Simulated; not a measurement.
Values are calculated unless marked as measured or tabulated.
Spin polarisation of the 3d3 shell in V. Start: [Ar] 3d(up 1.5, down 1.5) 4s2; electrons of 3d are moved from spin down to spin up, other shells keep equal spins. Code: a radial shooting solver on a logarithmic mesh with Libxc functionals. Model: scalar-relativistic Kohn-Sham, r2SCAN, spin-polarised, spherical densities, finite nucleus; meta-GGA in the generalised Kohn-Sham scheme; Fermi nuclear charge, rms radius of each element as measured or else 0.836 A^(1/3) + 0.57 fm. Estimate the energy gained and the exchange splitting at a moment of 3 Bohr magnetons.

Answer. At moment 3 the spin-polarisation energy is -2.494 eV and the 3d exchange splitting 3.303 eV, that is 1.101 eV per Bohr magneton; E = -I m^2/4 would give I = 1.108 eV.

Of two timed runs behind this, the shorter needed 0.15 s of wall time and the longer 0.17 s, on one thread (processor not recorded).
